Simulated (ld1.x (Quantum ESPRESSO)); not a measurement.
## Building the TM semilocal potential for vanadium (V) (PBE, scalar-relativistic).

ld1.x (Quantum ESPRESSO) 7.5 was run on this input:

```
&input
   title='V', zed=23., rel=1, dft='PBE', iswitch=3,
   config='[Ar] 3d3 4s2 4p0',
   nld=3, rlderiv=2.15, eminld=-7.0, emaxld=5.0, deld=0.02
 /
 &inputp
   pseudotype=1, tm=.true., lloc=0,
   nlcc=.true., new_core_ps=.true.,
   file_pseudopw='V.pp', file_wfcaegen='ae.wfc', file_wfcncgen='nc.wfc'
 /
3
3P  2  1   6.00   0.00  0.95  0.95  0.0
3D  3  2   3.00   0.00  1.95  1.95  0.0
3S  1  0   2.00   0.00  1.10  1.10  0.0
 &test
   configts(1)='3s2 3p6 3d3 4s2 4p0'
 /
```

Command:

```bash
ld1.x < V.in > V.out
```

Resulting log (shortened: banner, matrices, multipoles, cross overlaps and the repeated all-electron block are left out):

```
Program LD1 v.7.5
     --------------------------- All-electron run ----------------------------

     V
     scalar relativistic calculation

     atomic number is 23.00
     dft =PBE   lsd =0 sic =0 latt =0  beta=0.20 tr2=1.0E-14
     Exchange-correlation= PBE
                           (   1   4   3   4   0   0   0)
     mesh =1181 r(mesh) = 100.93793 a.u. xmin = -7.00 dx = 0.01250
     1 Ry =  13.60569312 eV, c = 137.03599908

     n l     nl                  e(Ry)          e(Ha)          e(eV)
     1 0     1S 1( 2.00)      -394.2962      -197.1481     -5364.6728
     2 0     2S 1( 2.00)       -44.2933       -22.1466      -602.6404
     2 1     2P 1( 6.00)       -36.9815       -18.4907      -503.1587
     3 0     3S 1( 2.00)        -5.1622        -2.5811       -70.2352
     3 1     3P 1( 6.00)        -3.2370        -1.6185       -44.0412
     3 2     3D 1( 3.00)        -0.3796        -0.1898        -5.1645
     4 0     4S 1( 2.00)        -0.3456        -0.1728        -4.7020
     4 1     4P 1( 0.00)        -0.1061        -0.0531        -1.4439

     final scf error:  5.2E-15 reached in  29 iterations

     Etot =   -1898.012815 Ry,    -949.006408 Ha,  -25823.779905 eV

     Ekin =    1915.596250 Ry,     957.798125 Ha,   26063.014723 eV
     Encl =   -4517.437358 Ry,   -2258.718679 Ha,  -61462.866401 eV
     Eh   =     794.052679 Ry,     397.026339 Ha,   10803.637071 eV
     Exc  =     -90.224385 Ry,     -45.112193 Ha,   -1227.565299 eV

     normalization and overlap integrals

     s(1S/1S) =  1.000000  <r> =   0.0664  <r2> =    0.0059  r(max) =   0.0435
     s(2S/2S) =  1.000000  <r> =   0.3082  <r2> =    0.1123  r(max) =   0.2565
     s(2P/2P) =  1.000000  <r> =   0.2741  <r2> =    0.0926  r(max) =   0.2074
     s(3S/3S) =  1.000000  <r> =   0.9484  <r2> =    1.0380  r(max) =   0.8204
     s(3P/3P) =  1.000000  <r> =   1.0166  <r2> =    1.2187  r(max) =   0.8411
     s(3D/3D) =  1.000000  <r> =   1.4490  <r2> =    2.8547  r(max) =   0.8954
     s(4S/4S) =  1.000000  <r> =   3.3503  <r2> =   12.9900  r(max) =   2.7580
     s(4P/4P) =  1.000000  <r> =   4.7239  <r2> =   26.4989  r(max) =   3.6310

     ------------------------ End of All-electron run ------------------------

     --------------------- Generating NC pseudopotential ---------------------

      Generating local pot.: lloc=0, matching radius rcloc =   1.1000

      Computing core charge for nlcc:

       r > 0.49 : true rho core
      Core charge pseudized with two Bessel functions
      Integrated core pseudo-charge :   8.40

      Wfc   3P  rcut= 0.941  Using Troullier-Martins method

      Wfc   3D  rcut= 1.944  Using Troullier-Martins method

     ------------------- End of pseudopotential generation -------------------

     Computing logarithmic derivative in   2.16144
     Computing logarithmic derivative in   2.16144
     Computing the partial wave expansion
       no projector for channel:   0
     R is outside the sphere for l=    1 j= 0.00
     R is outside the sphere for l=    2 j= 0.00

     ---------------------- Testing the pseudopotential ----------------------

     V
     scalar relativistic calculation

     atomic number is 23.00   valence charge is 13.00
     dft =PBE   lsd =0 sic =0 latt =0  beta=0.20 tr2=1.0E-14
     mesh =1181 r(mesh) = 100.93793 xmin = -7.00 dx = 0.01250

     n l     nl             e AE (Ry)        e PS (Ry)    De AE-PS (Ry)
     1 0     3S   1( 2.00)       -5.16220       -5.16225        0.00005
     2 1     3P   1( 6.00)       -3.23697       -3.23703        0.00007
     3 2     3D   1( 3.00)       -0.37958       -0.37958        0.00000
     2 0     4S   1( 2.00)       -0.34559       -0.35237        0.00678  !
     3 1     4P   1( 0.00)       -0.10613       -0.10644        0.00032

     eps = 4.8E-15  iter = 14

     Etot =   -1898.012815 Ry,    -949.006408 Ha,  -25823.779905 eV
     Etotps =  -169.172589 Ry,     -84.586295 Ha,   -2301.710334 eV

     Ekin =      54.492423 Ry,      27.246211 Ha,     741.407178 eV
     Encl =    -284.960375 Ry,    -142.480188 Ha,   -3877.083420 eV
     Ehrt =     114.963883 Ry,      57.481941 Ha,    1564.163308 eV
     Ecxc =     -45.373647 Ry,     -22.686823 Ha,    -617.339914 eV
     (Ecc =     -27.034983 Ry,     -13.517491 Ha,    -367.829681 eV)
     Epseu=      -8.294872 Ry,      -4.147436 Ha,    -112.857486 eV

     ---------------------- End of pseudopotential test ----------------------
```

ld1.x takes every shell without a wave as core, so the model core holds the 4s electrons as well and exchange and correlation see them twice. This cancels in the reference configuration, but the file is broken for other ones, and its errors say nothing about a proper core correction.

Generation and configuration tests took about 1.1 s on one core of a shared server CPU.

Transferability test of the new file with ld1.x, input:

```
&input
   title='V', zed=23., rel=1, dft='PBE', iswitch=2,
   config='[Ar] 3d3 4s2 4p0'
 /
 &test
   file_pseudo='V.pp', nconf=8,
   configts(1)='3s2 3p6 3d3 4s2 4p0',
   configts(2)='3s2 3p6 3d3 4s1 4p0',
   configts(3)='3s2 3p6 3d3 4s0 4p0',
   configts(4)='3s2 3p6 3d2 4s0 4p0',
   configts(5)='3s2 3p6 3d3.5 4s1.5 4p0',
   configts(6)='3s1 3p6 3d3 4s2 4p0',
   configts(7)='3s2 3p6 3d3 4s1 4p1',
   configts(8)='3s2 3p6 3d2 4s2 4p1'
 /
```

```bash
ld1.x < V.test.in > V.test.out
```

Pseudopotential blocks of its output, shortened (energy terms left out):

```
     ---------------------- Testing the pseudopotential ----------------------

     n l     nl             e AE (Ry)        e PS (Ry)    De AE-PS (Ry)
     1 0     3S   1( 2.00)       -5.16220       -5.16225        0.00005
     2 1     3P   1( 6.00)       -3.23697       -3.23703        0.00007
     3 2     3D   1( 3.00)       -0.37958       -0.37958        0.00000
     2 0     4S   1( 2.00)       -0.34559       -0.35237        0.00678  !
     3 1     4P   1( 0.00)       -0.10613       -0.10644        0.00032

     eps = 1.4E-15  iter = 20

     Etot =   -1898.012815 Ry,    -949.006408 Ha,  -25823.779905 eV
     Etotps =  -169.172589 Ry,     -84.586294 Ha,   -2301.710326 eV

     ---------------------- End of pseudopotential test ----------------------

          ---------------------- Testing the pseudopotential ----------------------

     n l     nl             e AE (Ry)        e PS (Ry)    De AE-PS (Ry)
     1 0     3S   1( 2.00)       -5.72074       -5.73975        0.01901  !
     2 1     3P   1( 6.00)       -3.79624       -3.81442        0.01818  !
     3 2     3D   1( 3.00)       -0.92848       -0.94658        0.01810  !
     2 0     4S   1( 1.00)       -0.80115       -0.83622        0.03507  !
     3 1     4P   1( 0.00)       -0.50232       -0.53054        0.02822  !

     eps = 8.9E-15  iter = 14

     Etot =   -1897.444328 Ry,    -948.722164 Ha,  -25816.045246 eV
     Etotps =  -168.584165 Ry,     -84.292082 Ha,   -2293.704410 eV
     dEtot_ae =       0.568487 Ry
     dEtot_ps =       0.588424 Ry,   Delta E=      -0.019937 Ry

     ---------------------- End of pseudopotential test ----------------------

          ---------------------- Testing the pseudopotential ----------------------

     n l     nl             e AE (Ry)        e PS (Ry)    De AE-PS (Ry)
     1 0     3S   1( 2.00)       -6.37798       -6.41581        0.03783  !
     2 1     3P   1( 6.00)       -4.45281       -4.48905        0.03624  !
     3 2     3D   1( 3.00)       -1.56677       -1.60369        0.03692  !
     2 0     4S   1( 0.00)       -1.30829       -1.37825        0.06996  !
     3 1     4P   1( 0.00)       -0.95286       -1.02240        0.06954  !

     eps = 1.2E-15  iter = 14

     Etot =   -1896.393595 Ry,    -948.196797 Ha,  -25801.749288 eV
     Etotps =  -167.480876 Ry,     -83.740438 Ha,   -2278.693396 eV
     dEtot_ae =       1.619221 Ry
     dEtot_ps =       1.691713 Ry,   Delta E=      -0.072493 Ry

     ---------------------- End of pseudopotential test ----------------------

          ---------------------- Testing the pseudopotential ----------------------

     n l     nl             e AE (Ry)        e PS (Ry)    De AE-PS (Ry)
     1 0     3S   1( 2.00)       -7.62866       -7.66002        0.03136  !
     2 1     3P   1( 6.00)       -5.68090       -5.71262        0.03172  !
     3 2     3D   1( 2.00)       -2.71620       -2.73747        0.02128  !
     2 0     4S   1( 0.00)       -2.04038       -2.12825        0.08787  !
     3 1     4P   1( 0.00)       -1.60409       -1.69142        0.08732  !

     eps = 7.8E-16  iter = 12

     Etot =   -1894.269646 Ry,    -947.134823 Ha,  -25772.851498 eV
     Etotps =  -165.325428 Ry,     -82.662714 Ha,   -2249.367038 eV
     dEtot_ae =       3.743169 Ry
     dEtot_ps =       3.847161 Ry,   Delta E=      -0.103992 Ry

     ---------------------- End of pseudopotential test ----------------------

          ---------------------- Testing the pseudopotential ----------------------

     n l     nl             e AE (Ry)        e PS (Ry)    De AE-PS (Ry)
     1 0     3S   1( 2.00)       -5.01131       -5.01411        0.00280
     2 1     3P   1( 6.00)       -3.09236       -3.09444        0.00208
     3 2     3D   1( 3.50)       -0.26499       -0.26859        0.00360
     2 0     4S   1( 1.50)       -0.31168       -0.32157        0.00989  !
     3 1     4P   1( 0.00)       -0.08962       -0.09269        0.00307

     eps = 9.3E-15  iter = 19

     Etot =   -1898.008797 Ry,    -949.004398 Ha,  -25823.725234 eV
     Etotps =  -169.165337 Ry,     -84.582668 Ha,   -2301.611660 eV
     dEtot_ae =       0.004018 Ry
     dEtot_ps =       0.007252 Ry,   Delta E=      -0.003234 Ry

     ---------------------- End of pseudopotential test ----------------------

          ---------------------- Testing the pseudopotential ----------------------

     n l     nl             e AE (Ry)        e PS (Ry)    De AE-PS (Ry)
     1 0     3S   1( 1.00)       -6.26440       -6.29929        0.03489  !
     2 1     3P   1( 6.00)       -4.31725       -4.34692        0.02967  !
     3 2     3D   1( 3.00)       -1.36728       -1.37001        0.00273
     2 0     4S   1( 2.00)       -0.93168       -0.95533        0.02365  !
     3 1     4P   1( 0.00)       -0.59102       -0.60406        0.01304  !

     eps = 5.2E-15  iter = 18

     Etot =   -1892.321851 Ry,    -946.160925 Ha,  -25746.350391 eV
     Etotps =  -163.463003 Ry,     -81.731502 Ha,   -2224.027457 eV
     dEtot_ae =       5.690964 Ry
     dEtot_ps =       5.709586 Ry,   Delta E=      -0.018621 Ry

     ---------------------- End of pseudopotential test ----------------------

          ---------------------- Testing the pseudopotential ----------------------

     n l     nl             e AE (Ry)        e PS (Ry)    De AE-PS (Ry)
     1 0     3S   1( 2.00)       -5.26665       -5.26838        0.00172
     2 1     3P   1( 6.00)       -3.34152       -3.34285        0.00133
     3 2     3D   1( 3.00)       -0.47760       -0.47897        0.00137
     2 0     4S   1( 1.00)       -0.40662       -0.41509        0.00846  !
     3 1     4P   1( 1.00)       -0.15422       -0.15231       -0.00190

     eps = 1.7E-15  iter = 15

     Etot =   -1897.766799 Ry,    -948.883399 Ha,  -25820.432680 eV
     Etotps =  -168.918025 Ry,     -84.459013 Ha,   -2298.246813 eV
     dEtot_ae =       0.246017 Ry
     dEtot_ps =       0.254564 Ry,   Delta E=      -0.008547 Ry

     ---------------------- End of pseudopotential test ----------------------

          ---------------------- Testing the pseudopotential ----------------------

     n l     nl             e AE (Ry)        e PS (Ry)    De AE-PS (Ry)
     1 0     3S   1( 2.00)       -5.64939       -5.63945       -0.00994  !
     2 1     3P   1( 6.00)       -3.70681       -3.69894       -0.00787  !
     3 2     3D   1( 2.00)       -0.78057       -0.76633       -0.01424  !
     2 0     4S   1( 2.00)       -0.48216       -0.48597        0.00380
     3 1     4P   1( 1.00)       -0.19073       -0.18385       -0.00688  !

     eps = 5.7E-15  iter = 19

     Etot =   -1897.588153 Ry,    -948.794076 Ha,  -25818.002079 eV
     Etotps =  -168.750254 Ry,     -84.375127 Ha,   -2295.964166 eV
     dEtot_ae =       0.424662 Ry
     dEtot_ps =       0.422335 Ry,   Delta E=       0.002327 Ry

     ---------------------- End of pseudopotential test ----------------------
```
